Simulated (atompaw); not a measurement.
## PBEsol PAW (atompaw) dataset for Ag (Z = 47), scalar-relativistic all-electron reference.

| Quantity | Value |
| --- | --- |
| Element | silver |
| Generator | atompaw 4.2.0.5 |
| Type | PAW |
| Functional | PBEsol |
| Relativity | scalar-relativistic |
| Frozen core | [Ar] 3d10 |
| Valence charge | 19 |
| Reference configuration | 4s2 4p6 4d10 5s0 5p0 (charge +1) |
| Partial waves | 4s (bound): rc 1.50 bohr; 5s (bound, empty): rc 1.60 bohr; 4p (bound): rc 1.80 bohr; 5p (bound, empty): rc 1.95 bohr; 4d (bound): rc 1.95 bohr; 4d channel at 0.95 Ry: rc 1.95 bohr |
| Local potential | ultrasoft scheme with l = 3 at 0 Ry, radius 1.80 bohr |
| Core correction | smooth core density matched at 1.80 bohr |
| Augmentation charge | sinc compensation charge, radius 1.80 bohr; PAW radius 1.95 bohr; waves and projectors: custom rrkj vanderbiltortho |

Question: Does the generator finish with these settings?

Answer: No. atompaw 4.2.0.5 stopped with "atompaw: The overlap operator has at least one negative eigenvalue!": the overlap operator built from these waves and projectors is not positive definite.

Time and hardware: the atompaw run behind this lasted 4.2 s of wall time on one thread (processor not recorded).
